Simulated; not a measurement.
Input (B2PLYP/def2-TZVPD):

Input:
```yaml
crystal:
  periodic: [false, false, false]
  atoms:
    - {symbol: Cu, position_ang: [-0.00000000, -0.00000000, -0.41954120]}
    - {symbol: F, position_ang: [0.00000000, 0.00000000, 1.35185499]}
basis:
  gaussian:
    orbitals: def2-TZVPD
hamiltonian:
  xc: {name: B2PLYP}
magnetization: {spin_polarized: true, initial_magnetization: 2}
correlation: {electrons: outside_noble_gas}
```

Output:

```
Functional definition: B2PLYP
integrals: 0.05 GiB planned
737 factors; integrals over basis functions are off by at most 9.7e-4 eV
mean field: 0.39 GiB planned
mean field evaluation 1: about -47339.9835 eV, gradient 2.4e1 eV
mean field evaluation 2: about -47340.0411 eV, gradient 2.4e1 eV
mean field evaluation 4: about -47341.9796 eV, gradient 5.7e0 eV
mean field evaluation 8: about -47342.1572 eV, gradient 3.6e-1 eV
mean field evaluation 16: about -47342.1590 eV, gradient 3.7e-3 eV
mean field evaluation 32: about -47342.1578 eV, gradient 5.8e-2 eV
mean field -47342.15898045 eV, -1739.7922528637 hartree, gradient 3.1e-6 eV, S^2 2.001987; 6 other end points of the search recorded, 0 dependent functions left out
10 core orbitals not correlated
reference -47342.15910289 eV, -1739.7922573633 hartree; 10, 8 occupied and 68, 70 virtual orbitals, 737 factors
second order -19.06468088 eV of doubles, -0.00000000 eV of singles
Total energy: -47347.30656673 eV, -1739.9814231702 hartree
```

This state (charge 0, triplet) is run at the relaxed geometry of the species with charge 0 and multiplicity 1, and is a spin state other than that species' own.
